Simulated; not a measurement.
Ionisation ladder of barium, from Ba to Ba6+. Each ion is in the ground configuration listed by NIST, and IE = E(next ion) - E(this ion). All-electron calculation, Dirac Kohn-Sham, PBE, spin-unpolarised, spherical densities, point nucleus; open shells fill j = l - 1/2 first. Program: a radial shooting solver on a logarithmic mesh with Libxc functionals.

species      configuration  E (hartree)  IE, Delta-SCF (eV)  -e(HOMO) (eV)   HOMO  <r> HOMO (bohr)  IE, NIST (eV)       kind  error (eV)
Ba                [Xe] 6s2   -8139.3267               5.361          3.229  6s1/2             4.79          5.212       exp.      +0.150
Ba+               [Xe] 6s1   -8139.1297               9.978          7.582  6s1/2             4.33         10.004       exp.      -0.025
Ba2+                  [Xe]   -8138.7630              35.753         30.243  5p3/2             1.92         35.844       exp.      -0.091
Ba3+     [Kr] 4d10 5s2 5p5   -8137.4491              47.168         41.365  5p3/2             1.86           47.0  semi-emp.      +0.168
Ba4+     [Kr] 4d10 5s2 5p4   -8135.7157              59.118         53.060  5p3/2             1.80             58     theory      +1.118
Ba5+     [Kr] 4d10 5s2 5p3   -8133.5431              71.532         65.253  5p3/2             1.75             71     theory      +0.532
Ba6+     [Kr] 4d10 5s2 5p2   -8130.9144              87.437         80.754  5p1/2             1.65             86     theory      +1.437

Reference values: NIST Atomic Spectra Database (exp. = measured, semi-emp. = semi-empirical, theory = theoretical value adopted there). The ionisation energy per charge of the ion left behind rises most, in proportion, at Ba2+ ([Xe]), from 4.989 to 11.918 eV. Against the entries that are not theoretical the mean signed error is +0.7 % and the largest +2.9 %. Spin polarisation and multiplet splitting are left out, so open shells lie too high by an amount that depends on their filling.

Beside tabulated values, note that spin-unpolarised runs miss the spin-polarisation part of the exchange energy of open shells.

Run times: 8 timed runs behind this took 0.12 to 2.8 s of wall time each (median 0.13 s), on one thread (processor not recorded).
